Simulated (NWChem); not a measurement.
```csv
,SMILES,formula,geometry optimised at
A,[N]([Ga]([F])[F])=C=O,CF2GaNO,PBE0/def2-SVP
B,[I][In]([I])[I],InI3,PBE0/def2-SVP
C,[Cl][In]([I])[I],InI2Cl,PBE0/def2-SVP
D,O=C=NB(F)F,CBF2NO,PBE0/def2-SVP
```

Rank by vertical ionisation energy (ΔSCF), lowest first, as NWChem gives it at PBE/def2-SVP; def2 core potentials past Kr. Flexible species stand in one conformer each, which need not be the lowest.

B (8.94 eV), C (9.34 eV), A (11.33 eV), D (11.61 eV)
